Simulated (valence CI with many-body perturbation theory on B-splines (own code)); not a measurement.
**Forbidden lines of Rg⁶⁹⁺**

Calculated by relativistic CI+MBPT: six valence electrons over a frozen Dirac-Fock core [Kr], a basis of 7 s, 7 p, 8 d, 6 f, 4 g, 1 h functions for each j, with the one-electron correlation potential Σ1, the two-electron term Σ2, the three-electron term Σ3, Breit, model QED; selected CI, second order for the rest, scaled by the run's own slope (own B-spline code, finite nucleus).

No measured spectrum was set against this ion. As an estimate, large intervals hold to a few tenths of a per cent, small ones and those within an open d or f shell to about a per cent. Among the levels kept, up to 490 cm⁻¹ of a level comes from second order outside the variational space, and about a tenth of that is noise between levels of different J, which matters for small intervals. The list stops below the first excitations out of the core. Only levels of the ground parity were solved; by the run's estimate the other parity begins above the list, which can be wrong where configurations are misplaced. The start configuration was taken from a lighter ion of the sequence.

Lines 1 to 25 of 25 in falling wavelength, among levels below 2033400 cm⁻¹, chosen from the decays that carry over 1 % of a level's rate. Wavelengths and rates use the calculated energies. Electric multipoles are in the length gauge with retardation, E1 and E2 with the static RPA response of the core. M1 uses the relativistic operator with retardation. S is in atomic units (e²a₀⁴ for E2 and M2, e²a₀⁶ for E3), for M1 in squared Bohr magnetons. Weak lines are less certain than strong ones. Lines between different terms over intervals too small for the method are left out, as are lines whose strength nearly cancels. The highest levels of a list are the least certain.

Levels are named by their leading jj configuration (3d3/2^4 stands for four electrons in 3d with j = 3/2), which in mixed levels can hold well under half, so a name can repeat and another be missing. Letters in brackets count levels of one name in rising energy.

```csv
λ vac (nm),Upper,Lower,Type,A (s⁻¹),S (a.u.)
225.4,(4d3/2^4 4d5/2^2) J=2,(4d3/2^4 4d5/2^2) J=4,E2,1.66e-02,4.31e-03
91.53,(4d3/2^3 4d5/2^3) J=0,(4d3/2^3 4d5/2^3) J=1 [a],M1,1.53e+04,4.35e-01
87.84,(4d3/2^4 4d5/2^2) J=0,(4d3/2^4 4d5/2^2) J=2,E2,7.26e+00,3.39e-03
56.96,(4d3/2^3 4d5/2^3) J=4 [b],(4d3/2^3 4d5/2^3) J=4 [a],M1,5.83e+03,3.60e-01
9.744,(4d3/2^3 4d5/2^3) J=1 [a],(4d3/2^4 4d5/2^2) J=0,M1,6.31e+06,6.49e-01
8.990,(4d3/2^3 4d5/2^3) J=3 [a],(4d3/2^4 4d5/2^2) J=2,M1,1.04e+07,1.97e+00
8.771,(4d3/2^3 4d5/2^3) J=1 [a],(4d3/2^4 4d5/2^2) J=2,M1,3.78e+07,2.84e+00
8.646,(4d3/2^3 4d5/2^3) J=3 [a],(4d3/2^4 4d5/2^2) J=4,M1,2.71e+07,4.54e+00
8.635,(4d3/2^3 4d5/2^3) J=4 [a],(4d3/2^4 4d5/2^2) J=4,M1,3.23e+07,6.95e+00
8.528,(4d3/2^3 4d5/2^3) J=1 [b],(4d3/2^4 4d5/2^2) J=0,M1,1.51e+07,1.04e+00
8.450,(4d3/2^3 4d5/2^3) J=2 [b],(4d3/2^4 4d5/2^2) J=0,E2,2.86e+04,5.49e-04
8.342,(4d3/2^3 4d5/2^3) J=2 [a],(4d3/2^4 4d5/2^2) J=2,M1,1.99e+07,2.14e+00
8.305,(4d3/2^3 4d5/2^3) J=5,(4d3/2^4 4d5/2^2) J=4,M1,7.00e+06,1.63e+00
8.285,(4d3/2^3 4d5/2^3) J=6,(4d3/2^4 4d5/2^2) J=4,E2,8.54e+03,3.87e-04
8.273,(4d3/2^3 4d5/2^3) J=3 [b],(4d3/2^4 4d5/2^2) J=2,M1,3.21e+06,4.72e-01
8.004,(4d3/2^3 4d5/2^3) J=0,(4d3/2^4 4d5/2^2) J=2,E2,2.28e+05,6.69e-04
7.980,(4d3/2^3 4d5/2^3) J=3 [b],(4d3/2^4 4d5/2^2) J=4,M1,7.76e+06,1.02e+00
7.773,(4d3/2^3 4d5/2^3) J=1 [b],(4d3/2^4 4d5/2^2) J=2,M1,8.33e+05,4.35e-02
7.757,(4d3/2^3 4d5/2^3) J=4 [b],(4d3/2^4 4d5/2^2) J=2,E2,1.11e+04,2.51e-04
7.730,(4d3/2^3 4d5/2^3) J=3 [c],(4d3/2^4 4d5/2^2) J=2,M1,3.91e+06,4.69e-01
7.709,(4d3/2^3 4d5/2^3) J=2 [b],(4d3/2^4 4d5/2^2) J=2,M1,2.11e+06,1.79e-01
7.499,(4d3/2^3 4d5/2^3) J=4 [b],(4d3/2^4 4d5/2^2) J=4,M1,3.70e+05,5.20e-02
7.499,(4d3/2^3 4d5/2^3) J=4 [b],(4d3/2^4 4d5/2^2) J=4,E2,4.88e+04,9.31e-04
7.474,(4d3/2^3 4d5/2^3) J=3 [c],(4d3/2^4 4d5/2^2) J=4,M1,3.01e+06,3.26e-01
7.454,(4d3/2^3 4d5/2^3) J=2 [b],(4d3/2^4 4d5/2^2) J=4,E2,1.02e+05,1.05e-03
```

The calculation behind this took 13 min of wall time on one thread of Intel Xeon at 2.3 GHz. The host was shared with other jobs, which can slow a run.
